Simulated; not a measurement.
Species: Ac. Configuration: [Rn] 6d1 7s1 7p1 (not the ground configuration).

Calculated with a radial shooting solver on a logarithmic mesh with Libxc functionals: scalar-relativistic Kohn-Sham, PBE, spin-unpolarised, spherical densities, finite nucleus; Fermi nuclear charge, rms radius 5.6697 fm.

Energy parts (eV):
part                       energy
total                  -699097.78
kinetic                 810637.42
electron-nucleus      -1759696.94
Hartree                 262059.45
exchange-correlation    -12097.72

Orbitals (lengths in bohr, moments of r in powers of bohr; <r^-3> diverges for s and p1/2; r(max) is where P^2 peaks; r(90%) holds 90 % of the orbital's charge):
orbital,occ.,eigenvalue (eV),r(90%),<r>,<r^-3>,r(max)
1s,2,-106990.9,0.0264,0.01433,-,0.008618
2s,2,-19754.95,0.0939,0.06021,-,0.05080
2p,6,-16600.01,0.0909,0.05562,41300,0.04303
3s,2,-4927.592,0.228,0.1553,-,0.1435
3p,6,-4043.496,0.238,0.1588,9889,0.1455
3d,10,-3234.539,0.223,0.1442,1131,0.1188
4s,2,-1225.326,0.483,0.3378,-,0.3204
4p,6,-935.9898,0.524,0.3625,2550,0.3409
4d,10,-630.6411,0.559,0.3773,263.8,0.3445
4f,14,-302.1422,0.590,0.3787,57.68,0.3020
5s,2,-263.7902,1.01,0.7144,-,0.6742
5p,6,-176.4873,1.15,0.8046,570.8,0.7486
5d,10,-81.4696,1.40,0.9606,46.54,0.8567
6s,2,-41.8431,2.27,1.600,-,1.463
6p,6,-21.4097,2.84,1.969,88.87,1.749
6d,1,-3.1960,5.33,3.403,3.157,2.592
7s,1,-4.6836,6.20,4.262,-,3.703
7p,1,-1.7739,8.91,6.038,7.076,5.139

The highest occupied level is 7p at -1.774 eV. Summed over all electrons, <r^2> = 129.1 bohr^2, which gives a Langevin (diamagnetic) susceptibility term of -102 x 10^-6 cm^3/mol.

Run time: the run behind this took 0.24 s of wall time on one thread (processor not recorded).
